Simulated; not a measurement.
Program: an electronic-structure code. Geometries: PBE0-D4/def2-TZVP. ΔE: electronic, gas phase. CCSD(T)/CBS adds triple-zeta CCSD(T) − MP2 to the extrapolated MP2 energy (def2 sets, frozen cores). Functionals use def2-TZVPP. Each species was taken in one conformer, which may not be the lowest.

Reaction (ligand exchange at the Si–O bond): `CCO[SiH2]C` + `CSS` → `C[SiH2]SSC` + `CCO`

```json
{"level": "B2PLYP", "ΔE (eV)": "0.36"}
{"level": "SCS-MP2/def2-QZVPP", "ΔE (eV)": "0.33"}
```

Q: What does CCSD(T)/CBS give? (Best estimate.)

A: the program gave: +0.29 eV. The listed levels differ from it by 0.07, 0.04 eV.

Largest T1 diagnostic among the species: 0.011.

The D4 term adds −0.07 eV with B3LYP and −0.04 eV with PBE0; it sums over pairs of atoms, weighted by their polarisabilities, and B3LYP, whose exchange is more repulsive, gets the larger term. From PBE to PBE0 (25 % exact exchange), in def2-TZVPP and without D4, ΔE moves by +0.03 eV. In def2-TZVPP, CCSD(T) changes the Hartree–Fock value by −0.20 eV (the triples alone add −0.04 eV) and MP2 changes it by −0.24 eV.

B3LYP here is the variant with VWN-RPA as its local correlation; programs differ in this.

CCSD(T)/CBS has its own doubt, a few kJ/mol and more with outer-core shells, so smaller differences from it don't rank the levels.

Wall-clock times of runs on species here: PBE0-D4/def2-TZVP vibrational analysis (3 runs), 57 to 88 s each. They ran on 2 threads of AMD EPYC 7R13 (where recorded), plus one NVIDIA H100 GPU for one of the runs. Some shared hosts and GPUs; development build.
